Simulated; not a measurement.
tert-butylarsine (C₄H₁₁As), singlet, at a GFN2-xTB geometry. Base run: the program with HF/STO-3G.

Here is a job for the program.
Input:
```yaml
crystal:
  periodic: [false, false, false]
  atoms:
    - {symbol: C, position_ang: [-0.83316122, 1.27658107, 1.24304788]}
    - {symbol: C, position_ang: [-0.73344256, 0.02351481, 0.38238815]}
    - {symbol: C, position_ang: [-0.87008621, -1.21851579, 1.25927285]}
    - {symbol: C, position_ang: [-1.83703839, 0.03118536, -0.67224718]}
    - {symbol: As, position_ang: [1.04249619, -0.07969482, -0.57345441]}
    - {symbol: H, position_ang: [-1.79691596, 1.31804641, 1.75234834]}
    - {symbol: H, position_ang: [-0.73318524, 2.17315849, 0.63040051]}
    - {symbol: H, position_ang: [-0.04778167, 1.28733430, 1.99951757]}
    - {symbol: H, position_ang: [-0.79786018, -2.12403746, 0.65387815]}
    - {symbol: H, position_ang: [-1.83096123, -1.22802419, 1.77463380]}
    - {symbol: H, position_ang: [-0.07828299, -1.24420087, 2.00985401]}
    - {symbol: H, position_ang: [-1.77479274, -0.86143756, -1.29757801]}
    - {symbol: H, position_ang: [-1.74317674, 0.90752870, -1.31582814]}
    - {symbol: H, position_ang: [-2.82219543, 0.05305933, -0.20539039]}
    - {symbol: H, position_ang: [1.02361566, 1.36449750, -0.99321368]}
    - {symbol: H, position_ang: [1.84153244, 0.30741159, 0.64060304]}
basis:
  gaussian:
    orbitals: STO-3G
hamiltonian:
  xc: hf
```

The base run was repeated with changes; each row names its change, and settings that it needs were set with it.

```csv
change,ΔE vs base (kcal/mol),<S^2>
base,0.000,0.000
charge = 1; multiplicity = 4,338.5,3.762
charge = -1; multiplicity = 2,214.1,0.761
charge = 0; multiplicity = 3,173.1,2.022
charge = 0; multiplicity = 5,381.5,6.015
reference = unrestricted,0.000,0.000
charge = 2; multiplicity = 1,513.5,0.000
charge = 1; multiplicity = 4; reference = restricted open-shell,340.2,3.750
charge = 0; multiplicity = 5; reference = restricted open-shell,384.2,6.000
charge = -1; multiplicity = 2; reference = restricted open-shell,215.9,0.750
charge = 1; multiplicity = 2,151.1,0.755
```

All states are at the same geometry, so the differences are vertical. Another spin state of an ion may lie lower. Anions depend strongly on diffuse functions, and one that lies above the neutral species isn't bound at this level. A row whose <S^2> is well above S(S+1) is a mixture of spin states.
